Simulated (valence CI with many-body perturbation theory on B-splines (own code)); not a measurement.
## E1 line list for Ac LXXVI

Calculated by valence CI with perturbative core correlation (CI+MBPT): four valence electrons over a frozen Dirac-Fock core [Ne], radial functions for each j: 11 s, 11 p, 9 d, 7 f, 5 g, 2 h, 1 i, with the one-electron correlation potential Σ1, the two-electron term Σ2, the three-electron term Σ3, Breit, model QED; selected CI, second order for the rest (own B-spline code, finite nucleus).

No measured spectrum was set against this ion. As an estimate, large intervals hold to a few tenths of a per cent, small ones and those within an open d or f shell to about a per cent.

Lines 201 to 250 of 275 in falling wavelength, among levels below 191.78 Ry, chosen from the strongest by gf and those to the six lowest levels. Wavelengths and rates use the calculated energies. Electric multipoles are in the length gauge, E1 and E2 with the static RPA response of the core. Weak lines are less certain than strong ones. Lines between different terms over intervals too small for the method are left out, as are lines whose strength nearly cancels. The highest levels of a list are the least certain.

Levels are named by their leading jj configuration (3d3/2^4 stands for four electrons in 3d with j = 3/2), which in mixed levels can hold well under half, so a name can repeat and another be missing. Letters in brackets count levels of one name in rising energy.

| λ vac (Å) | Upper | Lower | A (s⁻¹) | S (a.u.) |
| --- | --- | --- | --- | --- |
| 10.28 | (3s^2 3p3/2 3d3/2) J=1 | (3s^2 3p1/2 3p3/2) J=1 | 2.03e+13 | 3.26e-02 |
| 10.27 | (3s^2 3p3/2 3d3/2) J=0 | (3s^2 3p1/2 3p3/2) J=1 | 1.74e+13 | 9.31e-03 |
| 10.27 | (3s^2 3p3/2 3d3/2) J=2 | (3s^2 3p1/2 3p3/2) J=1 | 7.28e+12 | 1.95e-02 |
| 10.25 | (3s^2 3p1/2 3d3/2) J=1 | (3s^2 3p1/2^2) J=0 | 2.50e+13 | 3.99e-02 |
| 10.24 | (3s^2 3d3/2 3d5/2) J=1 | (3s^2 3p1/2 3d5/2) J=2 | 2.04e+13 | 3.24e-02 |
| 10.23 | (3s 3p1/2 3d3/2^2) J=1 [b] | (3s 3p1/2^2 3d3/2) J=1 | 1.13e+13 | 1.80e-02 |
| 10.20 | (3s 3p1/2 3d3/2^2) J=2 [c] | (3s 3p1/2^2 3d3/2) J=1 | 4.00e+12 | 1.05e-02 |
| 10.09 | (3s 3p1/2 3p3/2 3d3/2) J=2 [d] | (3s 3p1/2^2 3p3/2) J=2 | 3.49e+12 | 8.86e-03 |
| 10.07 | (3s 3p1/2 3p3/2 3d3/2) J=1 [d] | (3s 3p1/2^2 3p3/2) J=2 | 1.30e+11 | 1.97e-04 |
| 10.05 | (3s^2 3d3/2^2) J=2 | (3s^2 3p1/2 3d3/2) J=2 | 1.12e+13 | 2.81e-02 |
| 9.918 | (3s^2 3d3/2^2) J=2 | (3s 3p1/2^2 3p3/2) J=1 | 7.44e+08 | 1.79e-06 |
| 9.677 | (3s^2 3d3/2^2) J=2 | (3s 3p1/2^2 3p3/2) J=2 | 1.31e+11 | 2.94e-04 |
| 9.672 | (3s^2 3d3/2^2) J=0 | (3s 3p1/2^2 3p3/2) J=1 | 2.61e+11 | 1.17e-04 |
| 9.579 | (3s 3p1/2 3p3/2 3d5/2) J=2 [a] | (3s^2 3p1/2 3d3/2) J=2 | 1.46e+10 | 3.17e-05 |
| 9.495 | (3s 3p1/2 3p3/2 3d5/2) J=3 [a] | (3s^2 3p1/2 3d3/2) J=2 | 1.34e+09 | 3.97e-06 |
| 9.462 | (3s 3p1/2 3p3/2 3d5/2) J=2 [a] | (3s 3p1/2^2 3p3/2) J=1 | 4.10e+10 | 8.58e-05 |
| 9.397 | (3s 3p1/2 3p3/2 3d5/2) J=3 [b] | (3s^2 3p1/2 3d3/2) J=2 | 1.96e+09 | 5.61e-06 |
| 9.383 | (3s 3p1/2 3p3/2 3d5/2) J=1 [a] | (3s^2 3p1/2 3d3/2) J=2 | 4.97e+10 | 6.07e-05 |
| 9.329 | (3s 3p1/2 3p3/2 3d5/2) J=2 [b] | (3s^2 3p1/2 3d3/2) J=2 | 2.71e+11 | 5.44e-04 |
| 9.271 | (3s 3p1/2 3p3/2 3d5/2) J=1 [a] | (3s 3p1/2^2 3p3/2) J=1 | 3.15e+11 | 3.72e-04 |
| 9.269 | (3s 3p1/2 3p3/2 3d5/2) J=3 [c] | (3s^2 3p1/2 3d3/2) J=2 | 6.28e+09 | 1.73e-05 |
| 9.243 | (3s 3p1/2 3p3/2 3d5/2) J=2 [a] | (3s 3p1/2^2 3p3/2) J=2 | 1.90e+11 | 3.70e-04 |
| 9.223 | (3s 3p1/2 3p3/2 3d5/2) J=1 [b] | (3s^2 3p1/2 3d3/2) J=2 | 2.08e+07 | 2.42e-08 |
| 9.219 | (3s 3p1/2 3p3/2 3d5/2) J=2 [b] | (3s 3p1/2^2 3p3/2) J=1 | 1.43e+11 | 2.77e-04 |
| 9.164 | (3s 3p1/2 3p3/2 3d5/2) J=3 [a] | (3s 3p1/2^2 3p3/2) J=2 | 1.18e+11 | 3.15e-04 |
| 9.127 | (3s^2 3p3/2 3d5/2) J=2 | (3s^2 3p1/2 3p3/2) J=2 | 7.63e+10 | 1.43e-04 |
| 9.116 | (3s 3p1/2 3p3/2 3d5/2) J=1 [c] | (3s^2 3p1/2 3d3/2) J=2 | 8.39e+09 | 9.41e-06 |
| 9.115 | (3s 3p1/2 3p3/2 3d5/2) J=1 [b] | (3s 3p1/2^2 3p3/2) J=1 | 6.15e+10 | 6.90e-05 |
| 9.110 | (3s 3p1/2 3p3/2 3d5/2) J=2 [c] | (3s^2 3p1/2 3d3/2) J=2 | 7.09e+09 | 1.32e-05 |
| 9.110 | (3s 3p1/2 3p3/2 3d5/2) J=3 [d] | (3s^2 3p1/2 3d3/2) J=2 | 1.46e+08 | 3.81e-07 |
| 9.074 | (3s 3p1/2 3p3/2 3d5/2) J=3 [b] | (3s 3p1/2^2 3p3/2) J=2 | 1.56e+10 | 4.02e-05 |
| 9.060 | (3s 3p1/2 3p3/2 3d5/2) J=1 [a] | (3s 3p1/2^2 3p3/2) J=2 | 7.05e+09 | 7.76e-06 |
| 9.053 | (3s^2 3p3/2 3d5/2) J=2 | (3s^2 3p1/2 3p3/2) J=1 | 1.41e+09 | 2.58e-06 |
| 9.027 | (3s 3p1/2 3p3/2 3d5/2) J=2 [d] | (3s^2 3p1/2 3d3/2) J=2 | 2.49e+09 | 4.51e-06 |
| 9.011 | (3s 3p1/2 3p3/2 3d5/2) J=1 [c] | (3s 3p1/2^2 3p3/2) J=1 | 1.17e+10 | 1.27e-05 |
| 9.010 | (3s 3p1/2 3p3/2 3d5/2) J=2 [b] | (3s 3p1/2^2 3p3/2) J=2 | 2.37e+11 | 4.28e-04 |
| 9.004 | (3s 3p1/2 3p3/2 3d5/2) J=2 [c] | (3s 3p1/2^2 3p3/2) J=1 | 8.05e+10 | 1.45e-04 |
| 8.989 | (3s 3p1/2 3p3/2 3d5/2) J=0 | (3s 3p1/2^2 3p3/2) J=1 | 9.86e+11 | 3.53e-04 |
| 8.961 | (3s^2 3p3/2 3d5/2) J=3 | (3s^2 3p1/2 3p3/2) J=2 | 1.31e+08 | 3.26e-07 |
| 8.954 | (3s 3p1/2 3p3/2 3d5/2) J=3 [c] | (3s 3p1/2^2 3p3/2) J=2 | 2.73e+11 | 6.76e-04 |
| 8.923 | (3s 3p1/2 3p3/2 3d5/2) J=2 [d] | (3s 3p1/2^2 3p3/2) J=1 | 7.45e+10 | 1.31e-04 |
| 8.911 | (3s 3p1/2 3p3/2 3d5/2) J=1 [b] | (3s 3p1/2^2 3p3/2) J=2 | 1.22e+11 | 1.28e-04 |
| 8.870 | (3s^2 3p3/2 3d5/2) J=1 | (3s^2 3p1/2 3p3/2) J=2 | 1.17e+11 | 1.21e-04 |
| 8.811 | (3s 3p1/2 3p3/2 3d5/2) J=1 [c] | (3s 3p1/2^2 3p3/2) J=2 | 1.56e+10 | 1.58e-05 |
| 8.805 | (3s 3p1/2 3p3/2 3d5/2) J=2 [c] | (3s 3p1/2^2 3p3/2) J=2 | 2.87e+10 | 4.84e-05 |
| 8.805 | (3s 3p1/2 3p3/2 3d5/2) J=3 [d] | (3s 3p1/2^2 3p3/2) J=2 | 1.63e+09 | 3.85e-06 |
| 8.800 | (3s^2 3p3/2 3d5/2) J=1 | (3s^2 3p1/2 3p3/2) J=1 | 8.58e+09 | 8.66e-06 |
| 8.799 | (3s^2 3d3/2 3d5/2) J=3 | (3s^2 3p1/2 3d3/2) J=2 | 2.70e+08 | 6.35e-07 |
| 8.728 | (3s 3p1/2 3p3/2 3d5/2) J=2 [d] | (3s 3p1/2^2 3p3/2) J=2 | 1.36e+11 | 2.23e-04 |
| 8.721 | (3s^2 3d3/2 3d5/2) J=2 | (3s^2 3p1/2 3d3/2) J=2 | 2.65e+10 | 4.34e-05 |

Timing: the run behind this needed 2.4 min of wall time on one thread of Intel Xeon 6975P-C (Granite Rapids). The host was shared with other jobs.
